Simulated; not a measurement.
A structure relaxed at PBE0-D4/def2-SVP, charge 0, singlet:

```xyz
10

Co   -0.0505   -0.0632   -0.0448
Br   -1.3381   -1.7165   -1.2172
C     0.8915    1.1499    0.8156
O     1.4996    1.9333    1.3712
C     0.8765   -1.4764    0.6245
O     1.4264   -2.3903    1.0149
C    -1.6318    0.4082    0.7175
O    -2.6421    0.6666    1.1674
C     0.3674    0.5665   -1.6980
O     0.6011    0.9221   -2.7510
```

(1) Give its formula, name or SMILES and point group.

(2) Summarise the bond lengths by kind (pairs closer than 1.2 times the sum of covalent radii, bridged metal pairs left out).

Results:

(1) CoBr(CO)4 (CoC4BrO4). Point group C3v (tolerance 0.1 Å).

(2) 4 × C–Co 1.76 to 1.82 Å; 4 × C–O 1.14 Å; 1 × Br–Co 2.40 Å. The metal has 5 neighbours: Br 2.40 Å, C 1.76 Å, C 1.82 Å, C 1.82 Å, C 1.82 Å.

The relaxation made no stability test and no search for a lower SCF solution.

Cost: the PBE0-D4/def2-SVP relaxation behind this (10 atoms in its input) took 28 s of wall time on 4 threads of Arm Neoverse V2. The host was shared with other jobs. The program was a development build.
